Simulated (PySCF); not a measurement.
A calculated (PBE0, PySCF 2.14, cc-pVDZ-X2C, scalar relativity by spin-free X2C-1e) atom or ion has these occupied shells.

```
shell  electrons  orbital energy (eV)  rms radius, mean of both spins (bohr)
 1s α          1            -115595.4                                 0.0153
 1s β          1            -115595.4                                 0.0153
 2s α          1             -21663.4                                 0.0619
 2s β          1             -21663.4                                 0.0619
 2p α          3             -18163.2                                 0.0583
 2p β          3             -18163.2                                 0.0583
 3s α          1              -5502.8                                  0.158
 3s β          1              -5502.5                                  0.158
 3p α          3              -4522.3                                  0.163
 3p β          3              -4522.0                                  0.163
 3d α          5              -3603.2                                  0.150
 3d β          5              -3602.9                                  0.150
 4s α          1              -1423.8                                  0.340
 4s β          1              -1423.6                                  0.340
 4p α          3              -1099.9                                  0.366
 4p β          3              -1099.7                                  0.366
 4d α          5              -753.27                                  0.384
 4d β          5              -753.04                                  0.384
 4f α          7              -394.37                                  0.384
 4f β          7              -393.97                                  0.384
 5s α          1              -330.60                                  0.708
 5s β          1              -329.47                                  0.708
 5p α          3              -229.35                                  0.794
 5p β          3              -227.81                                  0.794
 5d α          5              -116.61                                  0.943
 5d β          5              -114.43                                  0.943
 6s α          1              -64.278                                   1.57
 6s β          1              -62.251                                   1.57
 6p α          3              -39.018                                   1.91
 6p β          3              -37.133                                   1.91
 5f α          3              -19.146                                   1.59
 6d α          1              -15.817                                   3.00
```

Question: Name the element and its charge.

Answer: U²⁺ (uranium, charge +2), in [Rn] 5f3 6d1, one real determinant (an excited configuration).
